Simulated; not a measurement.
`CN(C)BS` + H₂ → `BN(C)C` + H₂S at 600 K and 1 bar (hydrogenolysis of a B–S bond).

Program: an electronic-structure code. Geometries: PBE0-D4/def2-TZVP. ΔE: electronic, gas phase. CCSD(T)/CBS is the MP2 limit (def2-TZVPP, def2-QZVPP) plus CCSD(T) − MP2 in def2-TZVPP, frozen cores. This one scheme is used for every species. Each species was taken in one conformer, which may not be the lowest.

| species | CCSD(T)/CBS energy (Eh) | H − E (kJ/mol) | S (J/(mol·K)) |
| --- | --- | --- | --- |
| `CN(C)BS` | -558.24903 | 343.0 | 444.6 |
| H₂ | -1.17544 | 43.9 | 150.8 |
| `BN(C)C` | -160.43703 | 327.8 | 370.0 |
| H₂S | -398.97279 | 60.8 | 230.9 |

H − E and S are ideal-gas, rigid-rotor, harmonic terms from PBE0-D4/def2-TZVP, for one conformer and one mirror image of each species. For small species the MP2-based limit differs from directly extrapolated CCSD(T) by up to some mEh (0.8 for H₂); such offsets cancel only in part. 1 Eh = 2625.50 kJ/mol, R = 8.31446 J/(mol·K).

Question: By hand: ΔE, ΔH, ΔS and ΔG.

Answer: ΔE = (-160.43703) + (-398.97279) − (-558.24903) − (-1.17544) = 0.01465 Eh = 38.5 kJ/mol. Δ(H − E) = 327.8 + 60.8 − 343.0 − 43.9 = 1.7, so ΔH = 40.2 kJ/mol. ΔS = 370.0 + 230.9 − 444.6 − 150.8 = 5.5 J/(mol·K). ΔG = 40.2 − 600 × (5.5)/1000 = 36.9 kJ/mol.

Question: By hand: the equilibrium constant, and the temperature at which ΔG would vanish if ΔH and ΔS stayed fixed.

Answer: log₁₀ K = −ΔG/(RT ln 10) = -3.2. ΔG = 0 at ΔH/ΔS = 7309 K, far beyond where these terms or the molecules hold.

The number of gas molecules stays the same, so ΔS is small and ΔH decides. A doubt of 5 kJ/mol in ΔE shifts log₁₀ K by 0.4 here. Other conformers and mirror images would add mixing entropy, several J/(mol·K) or more a flexible species. Modes under 60 cm⁻¹, often nearly free rotors, make the harmonic entropy too high. These are equilibria of isolated gas molecules and say nothing of rates. Largest T1 diagnostic: 0.012 (customary marks: 0.02 for closed shells, 0.045 for open ones).

Wall-clock times of runs on species here (2 to 13 atoms): PBE0-D4/def2-TZVPP single point (4 runs), 0.05 to 6 s each on 2 to 4 threads; CCSD(T)/def2-QZVPP single point (2 runs), 0.15 to 8 s each on 2 threads; PBE0-D4/def2-TZVP relaxation (4 runs), 0.15 to 36 s each on 2 to 4 threads; MP2/def2-QZVPP single point (2 runs), 23 to 55 s each on 2 to 4 threads; CCSD(T)/def2-TZVPP single point (4 runs), 0.1 s to 3.8 min each on 2 to 4 threads; PBE0-D4/def2-TZVP vibrational analysis (4 runs), 0.15 s to 5 min each on 2 to 4 threads. The processor was Intel Xeon Platinum 8488C (where recorded). Some hosts were shared, and the program was a development build.
